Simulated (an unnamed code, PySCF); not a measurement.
The pair A = HF (SMILES F) (first 2 atoms), B = C3H6O (SMILES CC(C)=O); geometry from B3LYP-D3(BJ)/def2-TZVP.
(charge 0, multiplicity 1):
| atom | x (Å) | y (Å) | z (Å) |
|---|---|---|---|
| F | 0.5477 | -0.2664 | 0.3699 |
| H | -0.0277 | -0.2993 | 1.1296 |
| C | 1.3221 | 0.0352 | 3.5542 |
| C | -0.1622 | -0.2076 | 3.5815 |
| C | -0.8264 | -0.2789 | 4.9288 |
| O | -0.8164 | -0.3404 | 2.5616 |
| H | 1.5133 | 1.0649 | 3.8705 |
| H | 1.8285 | -0.6143 | 4.2708 |
| H | 1.7240 | -0.1113 | 2.5548 |
| H | -1.9077 | -0.2961 | 4.8191 |
| H | -0.4988 | -1.1887 | 5.4398 |
| H | -0.5201 | 0.5624 | 5.5539 |

Frozen-core correlation.

Codes used: unnamed code (Gaussian basis) for Hartree–Fock, density functionals and correlated methods; PySCF for the dispersion terms.

The monomers are drawn apart, rigid, along the line of their centres of mass. Counterpoise-corrected interaction energies (kcal/mol):

```
level                   R = 3.969 Å  R = 4.623 Å
----------------------  -----------  -----------
PBE/def2-TZVPPD             -7.3684      -3.7680
PBE-D3(BJ)/def2-TZVPPD      -7.8899      -4.0588
wB97M-V/def2-TZVPPD         -7.5975      -3.8967
CCSD(T)/aug-cc-pVDZ         -7.0873      -3.7292
```

### Question
R is the distance of the centres of mass. Find the local exponent m of E ∝ R⁻ᵐ between the two points.

### Answer

m = ln(E₁/E₂)/ln(R₂/R₁): PBE/def2-TZVPPD 4.4; PBE-D3(BJ)/def2-TZVPPD 4.4; wB97M-V/def2-TZVPPD 4.4; CCSD(T)/aug-cc-pVDZ 4.2. For scale, two fixed dipoles give m = 3, dipole and quadrupole 4, quadrupoles 5, and dispersion or dipole-induced dipole 6 at long range; at these distances several terms mix, and what is left of overlap and damping shifts m, so it need not match one of them.

The unnamed code is a program for electronic structure.
